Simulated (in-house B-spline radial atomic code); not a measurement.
Configurations of Ra8+, with energies counted from [Xe] 4f14 5d10 6s2. All numbers are computed (Dirac-Hartree-Fock, average of configuration; Fermi nucleus of rms radius 5.7211 fm) with an all-electron radial atomic-structure program (B-spline basis), not measured. Energies include first-order Breit, QED and recoil terms.

Occupations are held fixed; configurations that lie above the ionisation limit could autoionise.

| configuration | E - E(ref) (eV) | highest orbital | its <r> (bohr) |
| --- | --- | --- | --- |
| [Xe] 4f14 5d10 6s1 (10g7/2)1 | 112.97 | 10g7/2 | 15 |
| [Xe] 4f14 (5d3/2)3 (5d5/2)6 6s2 (9f7/2)1 | 157.86 | 9f7/2 | 9.192 |
| [Kr] 4d10 4f14 5s2 (5p1/2)2 (5p3/2)3 5d10 6s2 (10p1/2)1 | 244.43 | 10p1/2 | 8.783 |
| [Xe] (4f5/2)6 (4f7/2)7 5d10 6s2 (8d5/2)1 | 355.06 | 8d5/2 | 5.485 |
| [Xe] (4f5/2)6 (4f7/2)7 5d10 6s2 (9d3/2)1 | 363.59 | 9d3/2 | 7.557 |
| [Kr] (4d3/2)4 (4d5/2)5 4f14 5s2 5p6 5d10 6s2 (7g7/2)1 | 692.66 | 7g7/2 | 6.606 |
| [Kr] (4d3/2)3 (4d5/2)6 4f14 5s2 5p6 5d10 6s2 (8f7/2)1 | 724.52 | 8f7/2 | 6.751 |

Task: Order these further configurations by energy, lowest first.
A. [Kr] (4d3/2)3 (4d5/2)6 4f14 5s2 5p6 5d10 6s2 10s1
B. [Xe] 4f14 (5d3/2)3 (5d5/2)6 6s2 (6p1/2)1
C. [Xe] 4f14 5d10 6s1 (6f7/2)1
D. [Kr] (4d3/2)3 (4d5/2)6 4f14 5s2 5p6 5d10 6s2 (8p1/2)1
E. [Xe] 4f14 (5d3/2)4 (5d5/2)5 6s2 (10g9/2)1

Result: B (64.616 eV), C (73.672 eV), E (159.45 eV), D (709.56 eV), A (727.22 eV).

Task: How far above the reference does [Kr] 4d10 4f14 5s2 (5p1/2)2 (5p3/2)3 5d10 6s2 (6f7/2)1 lie?

Result: 213.81 eV; its least bound orbital is 6f7/2 with <r> = 2.961 bohr.

Task: How far above the reference does [Xe] 4f14 5d10 6s1 (9p1/2)1 lie?

Result: 96.561 eV; its least bound orbital is 9p1/2 with <r> = 6.555 bohr.

Run times: 15 timed runs behind this needed 1.4 to 1.8 s of wall time each (median 1.6 s), on one thread (processor not recorded).
